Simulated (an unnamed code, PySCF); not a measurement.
Species: hydrogen fluoride with 1 H2O, sum formula H₃OF, charge 0, multiplicity 1. 
Coordinates optimised at B3LYP-D3(BJ)/def2-TZVP (unnamed code):
```xyz
5

F      0.4907     0.3324    -1.2712
H      0.0969     0.1289    -0.4371
O     -0.5016    -0.2696     1.0929
H     -0.3958    -1.1993     1.3235
H     -0.1045     0.2356     1.8112
```

Total electronic energies in hartree. Cores are frozen in the correlated levels unless marked. Spin-orbit coupling is left out. Non-relativistic. FCI takes restricted orbitals. CBS marks a two-point X^-3 extrapolation of the correlation energy; Hartree-Fock from the larger set. [CCSD(T)-MP2]/basis is that difference in the basis named.

| level | program | energy (Eh) |
|---|---|---|
| HF-D4/def2-TZVPD | PySCF + dftd4 | -176.13938 |
| RI-HF/aug-cc-pVTZ | unnamed code | -176.13183 |
| BP86/def2-TZVPD | PySCF | -176.97252 |
| PBE0-D4/def2-TZVPD | unnamed code + dftd4 | -176.79099 |
| CAM-B3LYP/def2-TZVPD | unnamed code | -176.92270 |
| RPA@PBE/cc-pVQZ | unnamed code | -177.01795 |
| MP2/aug-cc-pVTZ | unnamed code | -176.68408 |
| RI-MP2/CBS(def2-TZVPPD,def2-QZVPPD) | unnamed code | -176.7637 |
| CCSD/STO-3G | unnamed code | -173.62433 |
| CCSD/cc-pVDZ | unnamed code | -176.48136 |
| CCSD/def2-QZVPPD | unnamed code | -176.73366 |
| CCSD(T)/def2-QZVPPD | unnamed code | -176.75157 |
| FCI/STO-3G | unnamed code | -173.62464 |
| RI-MP2/CBS(def2-TZVPPD,def2-QZVPPD)+[CCSD(T)-MP2]/def2-QZVPPD | unnamed code | -176.7835 |
| CCSD(T)/CBS(def2-TZVPPD,def2-QZVPPD) | unnamed code | -176.7821 |

Totals of different functionals don't rank their quality; only differences between species are comparable.
